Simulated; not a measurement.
Values are calculated unless marked as measured or tabulated.
Species: Hs+. Configuration: [Rn] 5f14 6d5 7s2.

Code: a radial shooting solver on a logarithmic mesh with Libxc functionals. Model: Dirac Kohn-Sham, OLYP, spin-unpolarised, spherical densities, finite nucleus; open shells are shared between the two j in proportion to 2j + 1; Fermi nuclear charge, rms radius 5.97 fm (estimated from 0.836 A^(1/3) + 0.57 fm).

Energy parts (eV):
part                       energy
total                 -1166643.30
kinetic                1601533.09
electron-nucleus      -3170763.03
Hartree                 420687.94
exchange-correlation    -18101.30

Orbitals (lengths in bohr, moments of r in powers of bohr; <r^-3> diverges for s and p1/2; r(max) is where P^2 peaks; r(90%) holds 90 % of the orbital's charge):
| orbital | occ. | eigenvalue (eV) | r(90%) | r(max) | <r^-3> | <r^4> |
|---|---|---|---|---|---|---|
| 1s1/2 | 2 | -173465.7 | 0.0199 | 0.005811 | - | 7.877e-08 |
| 2s1/2 | 2 | -34641.65 | 0.0695 | 0.03715 | - | 9.693e-06 |
| 2p1/2 | 2 | -33692.88 | 0.0589 | 0.02482 | - | 5.157e-06 |
| 2p3/2 | 4 | -24863.79 | 0.0759 | 0.03611 | 64350 | 0.00001385 |
| 3s1/2 | 2 | -9188.565 | 0.169 | 0.1064 | - | 0.0003469 |
| 3p1/2 | 2 | -8730.232 | 0.161 | 0.09709 | - | 0.0002823 |
| 3p3/2 | 4 | -6613.127 | 0.192 | 0.1191 | 17180 | 0.0005756 |
| 3d3/2 | 4 | -5894.552 | 0.170 | 0.09028 | 3108 | 0.0003490 |
| 3d5/2 | 6 | -5515.877 | 0.178 | 0.09577 | 2135 | 0.0004202 |
| 4s1/2 | 2 | -2570.762 | 0.351 | 0.2355 | - | 0.006575 |
| 4p1/2 | 2 | -2349.616 | 0.349 | 0.2299 | - | 0.006386 |
| 4p3/2 | 4 | -1755.111 | 0.407 | 0.2705 | 4946 | 0.01184 |
| 4d3/2 | 4 | -1409.541 | 0.405 | 0.2566 | 869.3 | 0.01138 |
| 4d5/2 | 6 | -1309.749 | 0.420 | 0.2673 | 576.6 | 0.01326 |
| 4f5/2 | 6 | -854.7616 | 0.405 | 0.2196 | 154.9 | 0.01124 |
| 4f7/2 | 8 | -825.8379 | 0.412 | 0.2242 | 141.3 | 0.01207 |
| 5s1/2 | 2 | -644.3192 | 0.687 | 0.4718 | - | 0.09880 |
| 5p1/2 | 2 | -547.7344 | 0.706 | 0.4775 | - | 0.1096 |
| 5p3/2 | 4 | -382.6525 | 0.825 | 0.5554 | 1364 | 0.2046 |
| 5d3/2 | 4 | -241.7629 | 0.898 | 0.5780 | 212.9 | 0.2842 |
| 5d5/2 | 6 | -217.9165 | 0.937 | 0.6009 | 138.0 | 0.3363 |
| 5f5/2 | 6 | -55.3042 | 1.21 | 0.6637 | 25.21 | 0.9529 |
| 5f7/2 | 8 | -50.7834 | 1.24 | 0.6773 | 22.46 | 1.067 |
| 6s1/2 | 2 | -114.0848 | 1.45 | 0.9551 | - | 1.954 |
| 6p1/2 | 2 | -81.5168 | 1.58 | 1.012 | - | 2.766 |
| 6p3/2 | 4 | -50.7033 | 1.95 | 1.214 | 236.0 | 6.287 |
| 6d3/2 | 2 | -15.3991 | 2.82 | 1.516 | 20.46 | 28.34 |
| 6d5/2 | 3 | -13.2158 | 3.05 | 1.611 | 12.21 | 38.90 |
| 7s1/2 | 2 | -15.4467 | 3.78 | 2.275 | - | 88.69 |

The highest occupied level is 6d5/2 at -13.216 eV. Summed over all electrons, <r^2> = 71.63 bohr^2, which gives a Langevin (diamagnetic) susceptibility term of -56.7 x 10^-6 cm^3/mol. For comparison, the ionisation energy in NIST's Atomic Spectra Database is 18.2 eV (semi-empirical). In exact Kohn-Sham theory the highest level is minus the ionisation energy, but local and semilocal functionals leave it too shallow, through self-interaction and a potential that decays too fast; potentials with the right tail come closer. The density falls to 0.001 e/bohr^3 at r = 4.31 bohr. The electron density at the nucleus is 2.462e+07 e/bohr^3.

Beside tabulated values, note that spin-unpolarised runs miss the spin-polarisation part of the exchange energy of open shells.

Run time: the run behind this needed 0.27 s on one thread (processor not recorded).
